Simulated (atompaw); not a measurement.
## strontium (Sr): PAW (atompaw) pseudisation with LDA (PW92), scalar-relativistic reference atom.

atompaw 4.2.0.5 was run on this input:

```
Sr 38
LDA-PW scalarrelativistic loggrid 1500 logderivrange -4 5 226
5 5 4 0 0 0
5 0 1.5
5 1 0
4 2 0.5
0 0 0
c
c
c
c
v
c
c
v
v
c
v
2
2.80 2.05 2.30 1.90
y
1.2
n
n
y
5.05
n
custom rrkj gramschmidtortho sinc
3 0 troulliermartins
2.80
2.80
2.00
2.80
2.80
2.35
PWSCFOUT
UPFDX 0.0125d0 UPFXMIN -7.d0 UPFZMESH 38.d0
END
```

Command:

```bash
atompaw < Sr.input > Sr.log
```

Output (summary file):

```
[... start of the log left out ...]
   Valence                  :     -230.61243454279011

 PAW parameters:
       lmax =            2
         rc =    2.8019428923173626
        irc =         1107
   rc_shape =    2.0611501751790611
    rc_vloc =    2.3028418953278234
    rc_core =    1.9088490112388226
   Vloc: Norm-conserving Troullier-Martins with l= 3;e=   0.0000E+00
   Projector type: RRKJ pseudization + Gram-Schmidt ortho.
   Sinc^2 compensation charge shape zeroed at   2.0612E+00

 Number of basis functions     6
 No.   n  nodes  l      Energy         Cp coeff         Occ
  1    5    4    0   -0.2563930E+00  0.1000000E+01  0.1500000E+01
  2  999    5    0    0.1200000E+01  0.9651509E+00  0.0000000E+00
  3    4    2    1   -0.1638607E+01  0.1000000E+01  0.6000000E+01
  4    5    3    1   -0.9283653E-01 -0.2823808E+00  0.0000000E+00
  5    4    1    2   -0.8384681E-01  0.1000000E+01  0.5000000E+00
  6  999    2    2    0.5050000E+01  0.1474666E+02  0.0000000E+00

 Eigenvalues of overlap operator (in the basis of projectors):
    1       -2.78030183E-01
    2       -6.51904133E-02
    3        3.80778194E-01
    4        2.38217368E+00
    5        7.14181918E+00
    6        1.35154006E+03

The overlap operator has at least one negative eigenvalue!
It might be not positive definite...
Program is stopping.
This probably means that your projectors are too similar
or that your PAW basis is incomplete.
Advice: try to change your input parameters (f.i. : reference energies).
```

The run stopped because the overlap operator built from these waves and projectors is not positive definite.

The run took about 4.8 s on one core of a shared server CPU.
